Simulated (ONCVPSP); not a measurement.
# Plane-wave convergence, ONCV potential for thulium

ONCVPSP 4.0.1 input, shortened (lines: element, Z, core and valence counts, functional; n l f; lmax; l rc ep ncon nbas qcut; lloc lpopt rc5 dvloc0; l nproj debl; icmod fcfact rcfact), PBE, scalar-relativistic:

```
  Tm 69.00    9    4        4      upf
    1    0    2.00
    2    0    2.00
    2    1    6.00
    3    0    2.00
    3    1    6.00
    3    2   10.00
    4    0    2.00
    4    1    6.00
    4    2   10.00
    4    3   13.00
    5    0    2.00
    5    1    6.00
    6    0    1.50
    3
    0    1.70    0.00    4    7    7.00
    1    2.15    0.00    4    8    5.10
    2    1.65    0.15    4    8    6.60
    3    0.60    0.00    4    9   20.00
    4    5    0.40    0.00
    0    2    3.80
    1    2    0.40
    2    2    0.80
    3    1    2.70
    3    4.75    1.50
```

In the p channel the program set the typed energies aside and used -1.106, 0.250 Ha. In the d channel the program set the typed energies aside and used 0.050, 0.850 Ha.

Q: For each optimised wave give the share of its norm inside rc, the residual kinetic energy above qcut (Ha) and the cutoffs (Ha) for errors of 10, 1, 0.1 and 0.01 mHa per electron.

A:

```csv
wave,norm inside rc,residual KE,10 mHa,1 mHa,0.1 mHa,0.01 mHa
5s,0.875,7.7e-06,14.4,18.4,21.6,24.3
6s,0.039,3.4e-06,10.6,16.1,20.0,23.2
5p,0.895,1.8e-06,6.5,8.5,10.2,11.6
p projector 2,0.131,3.1e-05,5.8,7.9,9.7,28.4
d projector 1,0.057,1.3e-06,5.4,8.4,10.9,13.9
d projector 2,0.169,2.2e-05,8.0,10.7,13.3,66.4
4f,0.416,1.6e-02,220.5,889.6,1229.1,not reached
```

The occupied waves need 890 Ha and 1229 Ha for 1 and 0.1 mHa. Note: ghosts flagged at negative energy: s at -2220.2 eV, s at -260.2 eV, p at -1045.6 eV, d at -302.7 eV; GHOST(+) flagged for p at 102.5 eV. A true bound ghost makes a file unfit for plane-wave use. Tests left out (the all-electron energies of this program are off by 10 to 40 meV for near-neutral 4f atoms).

Time and hardware: the ONCVPSP run behind this took 8.6 s (wall time) on one thread (processor not recorded).
